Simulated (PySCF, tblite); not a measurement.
Isomers of C5H8O2SSi. Method: GFN2-xTB as coded in tblite; computed harmonic values from a numerical Hessian at the method's own geometry, unscaled. Errors from tens to a few hundred cm⁻¹ against measured bands are possible. Modes of hydrogen on silicon can be 10 to 20 % off. One conformer each.

Electronic energies: PBE0/pcSseg-1 single points on the GFN2-xTB geometries (PySCF, gas phase).

```tsv
SMILES	electronic energy, lowest = 0 (kcal/mol)
C=C(C=O)[SiH2]OC(C)=S	0.0
C[S@](=O)c1coc([SiH3])c1	53.9
O=C[SiH2]O/C=C1\CCS1	28.1
```

Task: How do GFN2-xTB zero-point energies change the relative energies?

Result: 
```
                  SMILES  ZPE (kcal/mol)  of it from modes above 1550 cm⁻¹  electronic (kcal/mol)  with ZPE, lowest = 0 (kcal/mol)  lowest mode (cm⁻¹)  rings
   C=C(C=O)[SiH2]OC(C)=S            71.9                              37.3                    0.0                              0.0                  32      0
    O=C[SiH2]O/C=C1\CCS1            72.6                              36.8                   28.1                             28.7                  32      1
C[S@](=O)c1coc([SiH3])c1            71.2                              32.0                   53.9                             53.1                  35      1
```

The zero-point energies span 1.4 kcal/mol, from `C[S@](=O)c1coc([SiH3])c1` to `O=C[SiH2]O/C=C1\CCS1`. The order is unchanged.

Task: And how do the electronic energies of GFN2-xTB itself compare?

Result: `C=C(C=O)[SiH2]OC(C)=S` 0.0; `O=C[SiH2]O/C=C1\CCS1` 10.6; `C[S@](=O)c1coc([SiH3])c1` 19.6 kcal/mol, lowest = 0. Against the energies above, taken from the same isomer `C=C(C=O)[SiH2]OC(C)=S`, the largest difference is 34.3 kcal/mol.

Wall-clock times with 17 atoms in the input: PBE0/pcSseg-1 NMR shielding in PySCF (3 runs), 49 to 63 s each. They ran on one thread of Arm Neoverse V1 or Intel Xeon. The hosts were shared, so the times are rough.
